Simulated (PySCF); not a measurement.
An unknown is described by computed data only.

Elements present: C, H, N and Si. Monoisotopic mass: 99.0504 u.

| Quantity | Value |
| --- | --- |
| 13C NMR | chemical shifts (computed TMS as zero) by class: 170.1 (1 C), 3.6 (2 C), -4.3 (1 C) ppm [GIAO PBE0/pcSseg-1] |
| 1H NMR | chemical shifts (computed TMS as zero) by class: 8.76 (1 H), 8.67 (1 H), 4.83 (2 H), 0.70 (2 H), 0.19 (2 H), 0.08 (1 H) ppm [GIAO PBE0/pcSseg-1] |
| Dipole | 1.23 D [PBE0/pcSseg-1] |
| NMR, other nuclei | isotropic shieldings of nuclei other than C and H, by class: -158 (1 N), 373 (1 Si) ppm [GIAO PBE0/pcSseg-1] |
| Rotational structure | rotational constants A, B, C: 7.762, 1.464, 1.367 GHz [GFN2-xTB] |

Gas-phase values; electronic properties from PySCF, density fitting. Levels stand in brackets. Isolated species at its GFN2-xTB geometry (one conformer only). NMR values are class means; diastereotopic atoms form classes of their own.

Question: Which formula fits the mass and the elements?

Answer: C4H9NSi (calculated 99.0504). No other formula that holds each of these elements comes within 0.0003 u with a fitting electron parity and a possible valence count.

Question: Give a SMILES that accounts for the data.

Answer: Numbering: `[CH2:1]=[N:2][SiH2:3][CH:4]1[CH2:5][CH2:6]1`. Its formula, C4H9NSi, gives 2 degrees of unsaturation: 1 ring and 1 π bond in the structure found. 4 carbons fall into 3 classes; from least to most shielded: C=N carbon [C1] (170.1 ppm), three-membered-ring carbon [C5/C6] (3.6 ppm, 2 C, up to 4.4 ppm apart in this geometry), ring sp3 carbon bound to silicon [C4] (-4.3 ppm). Hydrogen classes from least to most shielded: 1 H on a C=N carbon, C1 (8.76 ppm), 1 H on a C=N carbon, C1 (8.67 ppm), 2 H on an SiH2 silicon, Si3 (4.83 ppm, a mean of values up to 0.8 ppm apart in this geometry), 2 H on 2 three-membered-ring carbons, C5/C6 (0.70 ppm), 2 H on 2 three-membered-ring carbons, C5/C6 (0.19 ppm), 1 H on an sp3 carbon bound to silicon, C4 (0.08 ppm). The other shieldings belong to: -158 ppm, C=N nitrogen [N2]; 373 ppm, SiH2 silicon [Si3]. The optimised geometry has point group C1 and is an asymmetric top. Structure: `C=N[SiH2]C1CC1`. Computed isomers that give other values at the same levels: `C=C([SiH3])/C=N\C` (13C chemical shifts (computed TMS as zero) by class: 167.9 (1 C), 148.4 (1 C), 139.7 (1 C), 42.5 (1 C) ppm); `C=N[SiH]1CCC1` (rotational constant A: 7.185 GHz; this holds for the one conformer computed); `[SiH3]/N=C/C1CC1` (13C chemical shifts (computed TMS as zero) by class: 183.4 (1 C), 26.4 (1 C), 8.0 (2 C) ppm). The assignments are read from this structure; whether some other isomer fits the data as well wasn't checked.

Shape of the structure used: `[CH2:1]=[N:2][SiH2:3][CH:4]1[CH2:5][CH2:6]1`: C1–N2–Si3–C4 -123°, N2–Si3–C4–C5 119°.

Timing: 4 timed runs behind this (inputs of 15 atoms) needed 15 to 49 s of wall time each, on one thread of Arm Neoverse V2 or Intel Xeon at 2.5 GHz (where recorded). Some hosts were shared, so the times are rough.
